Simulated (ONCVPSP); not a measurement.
**PBE ONCV dataset for Yb, scalar-relativistic all-electron reference.**

Input for ONCVPSP 4.0.1:

```
# ATOM AND REFERENCE CONFIGURATION
# atsym  z   nc   nv     iexc    psfile
  Yb 70.00   10    4        4      upf
#
#   n    l    f
    1    0    2.00
    2    0    2.00
    2    1    6.00
    3    0    2.00
    3    1    6.00
    3    2   10.00
    4    0    2.00
    4    1    6.00
    4    2   10.00
    5    0    2.00
    4    3   14.00
    5    1    6.00
    6    0    1.75
    6    1    0.25
#
# PSEUDOPOTENTIAL AND OPTIMIZATION
# lmax
    3
#
#   l,   rc,      ep,       ncon, nbas, qcut
    0    3.45    0.00    3    7    2.10
    1    2.70    0.00    5    9    4.60
    2    2.90    0.19    4    8    3.90
    3    0.85    0.00    4    9   23.60
#
# LOCAL POTENTIAL
# lloc, lpopt,  rc(5),   dvloc0
    4    5    0.85    3.00
#
# VANDERBILT-KLEINMAN-BYLANDER PROJECTORs
# l, nproj, debl
    0    1    1.80
    1    2    2.10
    2    2    2.70
    3    2    1.20
#
# MODEL CORE CHARGE
# icmod, fcfact, rcfact
    3    5.50    1.65
#
# LOG DERIVATIVE ANALYSIS
# epsh1, epsh2, depsh
   -3.00    5.00    0.02
#
# OUTPUT GRID
# rlmax, drl
    6.00    0.01
#
# TEST CONFIGURATIONS
# ncnf
    4
# nvcnf
#   n    l    f
    4
    4    3   14.00
    5    1    6.00
    6    0    2.00
    6    1    0.00
#
    4
    4    3   14.00
    5    1    6.00
    6    0    1.00
    6    1    0.00
#
    4
    4    3   14.00
    5    1    6.00
    6    0    0.00
    6    1    0.00
#
    4
    4    3   14.00
    5    1    5.00
    6    0    2.00
    6    1    0.00
#
```

Command:

```bash
oncvpsp.x < Yb.dat > Yb.out
```

Output (shortened: citation, most of the input echo, consistency checks and plot data are left out):

```
[... start of the log left out ...]

   4   3       -0.125874       -0.105171    679.98

 Testing for highly-localized positive-energy ghosts
       l    <radius>/rc     E Basis Diag.   E Cutoff

       1        0.759648        2.682413     54.45  WARNING - GHOST(+)

       2        0.261942        5.199533     40.77  WARNING - GHOST(+)

Test configuration 0

   n   l     f        eae           eps        diff
   1   0  2.0000-2250.75814439
   2   0  2.0000 -381.34303369
   2   1  6.0000 -336.05968953
   3   0  2.0000  -85.96569045
   3   1  6.0000  -72.31783531
   3   2 10.0000  -55.71461604
   4   0  2.0000  -16.92421000
   4   1  6.0000  -12.44560869
   4   2 10.0000   -6.55401855
   5   0  2.0000   -2.03422515
   4   3 14.0000   -0.12595608   -0.12587366    8.24D-05
   5   1  6.0000   -1.02344696   -1.02344676    1.98D-07
   6   0  1.7500   -0.15303233   -0.15301967    1.27D-05
   6   1  0.2500   -0.04773559   -0.04773513    4.58D-07

    Total energies and differences
      AE_ref= -1.40597800D+04  AE_tst= -1.40597800D+04  dif=  0.00D+00
      PS_ref= -2.07369102D+02  PS_tst= -2.07369102D+02  dif= -2.39D-11
      PSP excitation error=  2.39D-11

Test configuration 1

sratom123: lschfb convergence ERROR n,l,iter=   4   3   2
```

The run stopped because the all-electron bound-state solver failed for one shell.

The run took about 3.6 s on one core of a shared server CPU.
